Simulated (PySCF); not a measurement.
Level of theory: PySCF 2.14.0 with PBE0-D3(BJ)/def2-TZVP. Gas-phase values, no solvent. 

Reference species (SMILES): `C=C=C=C=C` (neutral, multiplicity 1).

The HOMO–LUMO gap is 5.60 eV and the HOMO comes out as -6.99 eV.

Changed species: `C1(CC=1)C#C`.

Task: Give the shifts of the HOMO–LUMO gap and HOMO.

Result: the HOMO–LUMO gap increases by 0.25 eV, to 5.85 eV; the HOMO is nearly the same.
